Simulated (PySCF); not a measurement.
# Working out the ionisation energy of Rn⁺

Rn⁺ [Xe] 4f14 5d10 6s2 6p5 (2P) → Rn²⁺ [Xe] 4f14 5d10 6s2 6p4 (3P). All numbers are calculated (PySCF 2.14, a scalar-relativistic core potential, in aug-cc-pVTZ-PP with ECP60MDF). Frozen: 5s2 5p6 5d10. Energies in hartree (1 hartree = 27.21139 eV):

```json
{"part": "UHF", "Rn⁺ (lower)": "-287.147024", "Rn²⁺ (upper)": "-286.454365"}
{"part": "MP2 opposite-spin", "Rn⁺ (lower)": "-0.078609", "Rn²⁺ (upper)": "-0.059045"}
{"part": "MP2 same-spin", "Rn⁺ (lower)": "-0.022916", "Rn²⁺ (upper)": "-0.017247"}
```

What does Hartree-Fock give?

(-286.454365) − (-287.147024) = 0.692659 hartree = 18.848 eV.

What do MP2 and SCS-MP2 (6/5 opposite-spin, 1/3 same-spin) give?

The opposite-spin parts differ by 0.532 eV and the same-spin parts by 0.154 eV. MP2: 18.848 + (0.532) + (0.154) = 19.534 eV. SCS-MP2: 18.848 + 1.2 × (0.532) + (0.154)/3 = 19.538 eV.

Reference: 18.99 ± 0.06 eV (theoretical estimate listed by NIST; NIST Atomic Spectra Database, ionization energies), between the lowest levels; spin-orbit coupling is absent from the calculation.

What remains against the reference includes basis incompleteness, the frozen core and correlation beyond second order.
